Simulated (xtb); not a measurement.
xtb input (GFN2-xTB):

```bash
xtb mol.xyz --gfn 2 --sp --chrg 1 --uhf 1
```
mol.xyz:
```
3

Al    -0.00000000    -0.00000000    -1.10003188
O     -0.00000000    -0.00000000    -2.80814738
Br     0.00000000     0.00000000     1.05044553
```

Output:

```
           -------------------------------------------------
          |                Calculation Setup                |
           -------------------------------------------------

           -------------------------------------------------
          |                 G F N 2 - x T B                 |
           -------------------------------------------------

        Reference                      10.1021/acs.jctc.8b01176
      * Hamiltonian:
        H0-scaling (s, p, d)           1.850000    2.230000    2.230000
        zeta-weighting                 0.500000
      * Dispersion:
        s8                             2.700000
        a1                             0.520000
        a2                             5.000000
        s9                             5.000000
      * Repulsion:
        kExp                           1.500000    1.000000
        rExp                           1.000000
      * Coulomb:
        alpha                          2.000000
        third order                    shell-resolved
        anisotropic                    true
        a3                             3.000000
        a5                             4.000000
        cn-shift                       1.200000
        cn-exp                         4.000000
        max-rad                        5.000000

          ...................................................
          :                      SETUP                      :
          :.................................................:
          :  # basis functions                  24          :
          :  # atomic orbitals                  22          :
          :  # shells                            8          :
          :  # electrons                        15          :
          :  max. iterations                   250          :
          :  Hamiltonian                  GFN2-xTB          :
          :  restarted?                      false          :
          :  GBSA solvation                  false          :
          :  PC potential                    false          :
          :  electronic temp.          300.0000000     K    :
          :  accuracy                    1.0000000          :
          :  -> integral cutoff          0.2500000E+02      :
          :  -> integral neglect         0.1000000E-07      :
          :  -> SCF convergence          0.1000000E-05 Eh   :
          :  -> wf. convergence          0.1000000E-03 e    :
          :  Broyden damping             0.4000000          :
          :  net charge                          1          :
          :  unpaired electrons                  1          :
          ...................................................

 iter      E             dE          RMSdq      gap      omega  full diag
   1     -8.6145466 -0.861455E+01  0.410E+01    5.01       0.0  T
   2     -8.4425611  0.171986E+00  0.354E+01    3.36       1.0  T
   3     -7.7188575  0.723704E+00  0.293E+01    2.23       1.0  T
   4     -8.5804688 -0.861611E+00  0.754E+00    3.98       1.0  T
   5     -8.6687536 -0.882848E-01  0.707E+00    3.56       1.0  T
   6     -8.6205134  0.482403E-01  0.789E+00    2.98       1.0  T
   7     -8.6774884 -0.569751E-01  0.480E+00    3.71       1.0  T
   8     -8.7262571 -0.487687E-01  0.260E+00    3.90       1.0  T
   9     -8.6572559  0.690013E-01  0.546E+00    4.05       1.0  T
  10     -8.6380881  0.191678E-01  0.630E+00    4.02       1.0  T
  11     -8.6134374  0.246507E-01  0.706E+00    3.96       1.0  T
  12     -8.7259293 -0.112492E+00  0.473E+00    4.08       1.0  T
  13     -8.5909541  0.134975E+00  0.836E+00    3.85       1.0  T
  14     -8.6721672 -0.812131E-01  0.516E+00    4.02       1.0  T
  15     -8.7137730 -0.416058E-01  0.319E+00    4.04       1.0  T
  16     -8.7277141 -0.139411E-01  0.200E+00    4.06       1.0  T
  17     -8.7284850 -0.770882E-03  0.165E+00    4.06       1.0  T
  18     -8.7289224 -0.437362E-03  0.551E-01    4.04       1.0  T
  19     -8.7289986 -0.762811E-04  0.108E-01    4.03       1.0  T
  20     -8.7290271 -0.284130E-04  0.679E-02    4.04       1.0  T
  21     -8.7290275 -0.435344E-06  0.573E-02    4.04       1.0  T
  22     -8.7290272  0.263382E-06  0.366E-02    4.04       1.6  T
  23     -8.7290291 -0.182510E-05  0.147E-02    4.04       3.9  T
  24     -8.7290291 -0.624479E-07  0.758E-04    4.04      76.1  T
  25     -8.7290291  0.230584E-08  0.148E-03    4.04      38.9  T
  26     -8.7290291 -0.444365E-08  0.453E-04    4.04     127.5  T

   *** convergence criteria satisfied after 26 iterations ***

         #    Occupation            Energy/Eh            Energy/eV
      -------------------------------------------------------------
         1        2.0000           -1.1009944             -29.9596
         2        2.0000           -0.9177192             -24.9724
         3        2.0000           -0.8000663             -21.7709
         4        2.0000           -0.7589720             -20.6527
         5        2.0000           -0.7589720             -20.6527
         6        1.9997           -0.7435076             -20.2319
         7        1.5002           -0.7358117             -20.0225
         8        1.5002           -0.7358117             -20.0225 (HOMO)
         9                         -0.5873293             -15.9820 (LUMO)
        10                         -0.4492878             -12.2257
        11                         -0.4492878             -12.2257
        12                         -0.4213813             -11.4664
        13                         -0.4213813             -11.4664
       ...                                ...                  ...
        22                          2.1742513              59.1644
      -------------------------------------------------------------
                  HL-Gap            0.1484824 Eh            4.0404 eV
             Fermi-level           -0.6986908 Eh          -19.0123 eV

 SCC (total)                   0 d,  0 h,  0 min,  0.007 sec
 SCC setup                      ...        0 min,  0.000 sec (  1.254%)
 Dispersion                     ...        0 min,  0.000 sec (  0.343%)
 classical contributions        ...        0 min,  0.000 sec (  0.185%)
 integral evaluation            ...        0 min,  0.001 sec ( 11.089%)
 iterations                     ...        0 min,  0.005 sec ( 70.599%)
 molecular gradient             ...        0 min,  0.001 sec ( 15.063%)
 printout                       ...        0 min,  0.000 sec (  1.246%)

         :::::::::::::::::::::::::::::::::::::::::::::::::::::
         ::                     SUMMARY                     ::
         :::::::::::::::::::::::::::::::::::::::::::::::::::::
         :: total energy              -8.694899497998 Eh    ::
         :: gradient norm              0.113405858409 Eh/a0 ::
         :: HOMO-LUMO gap              4.040411619339 eV    ::
         ::.................................................::
         :: SCC energy                -8.729029161564 Eh    ::
         :: -> isotropic ES            0.172056169280 Eh    ::
         :: -> anisotropic ES         -0.001448619396 Eh    ::
         :: -> anisotropic XC         -0.019413493070 Eh    ::
         :: -> dispersion             -0.001347418180 Eh    ::
         :: repulsion energy           0.034129663566 Eh    ::
         :: add. restraining           0.000000000000 Eh    ::
         :: total charge               1.000000000065 e     ::
         :::::::::::::::::::::::::::::::::::::::::::::::::::::

           -------------------------------------------------
          |                Property Printout                |
           -------------------------------------------------

    * Orbital Energies and Occupations

         #    Occupation            Energy/Eh            Energy/eV
      -------------------------------------------------------------
Note: The following floating-point exceptions are signalling: IEEE_DENORMAL
normal termination of xtb
         1        2.0000           -1.1009944             -29.9596
         2        2.0000           -0.9177192             -24.9724
         3        2.0000           -0.8000663             -21.7709
         4        2.0000           -0.7589720             -20.6527
         5        2.0000           -0.7589720             -20.6527
         6        1.9997           -0.7435076             -20.2319
         7        1.5002           -0.7358117             -20.0225
         8        1.5002           -0.7358117             -20.0225 (HOMO)
         9                         -0.5873293             -15.9820 (LUMO)
        10                         -0.4492878             -12.2257
        11                         -0.4492878             -12.2257
        12                         -0.4213813             -11.4664
        13                         -0.4213813             -11.4664
        14                         -0.2865190              -7.7966
        15                         -0.2865190              -7.7966
        16                         -0.2675566              -7.2806
        17                         -0.2450694              -6.6687
        18                         -0.2450694              -6.6687
        19                         -0.0500172              -1.3610
       ...                                ...                  ...
        22                          2.1742513              59.1644
      -------------------------------------------------------------
                  HL-Gap            0.1484824 Eh            4.0404 eV
             Fermi-level           -0.6986908 Eh          -19.0123 eV

     #   Z          covCN         q      C6AA      α(0)
     1  13 Al       1.529     0.654   186.129    33.615
     2   8 O        0.734    -0.064    16.030     5.365
     3  35 Br       0.795     0.410   173.761    21.252

 Mol. C6AA /au·bohr⁶  :        904.979011
 Mol. C8AA /au·bohr⁸  :      62839.840967
 Mol. α(0) /au        :         60.232823

Wiberg/Mayer (AO) data.
largest (>0.10) Wiberg bond orders for each atom

 ---------------------------------------------------------------------------
     #   Z sym  total        # sym  WBO       # sym  WBO       # sym  WBO
 ---------------------------------------------------------------------------
     1  13 Al   3.335 --     2 O    1.752     3 Br   1.583
     2   8 O    2.001 --     1 Al   1.752     3 Br   0.249
     3  35 Br   1.832 --     1 Al   1.583     2 O    0.249
 ---------------------------------------------------------------------------

Topologies differ in total number of bonds
Writing topology from bond orders to xtbtopo.mol

molecular dipole:
                 x           y           z       tot (Debye)
 q only:        0.000       0.000      -0.207
   full:       -0.000      -0.000      -0.680       1.728
molecular quadrupole (traceless):
                xx          xy          yy          xz          yz          zz
 q only:       -1.319       0.000      -1.319       0.000       0.000       2.638
  q+dip:       -0.198       0.000      -0.198      -0.000      -0.000       0.396
   full:        3.458       0.000       3.458      -0.000      -0.000      -6.917

           -------------------------------------------------
          | TOTAL ENERGY               -8.694899497998 Eh   |
          | GRADIENT NORM               0.113405858409 Eh/α |
          | HOMO-LUMO GAP               4.040411619339 eV   |
           -------------------------------------------------

------------------------------------------------------------------------
------------------------------------------------------------------------
 total:
 SCF:
```
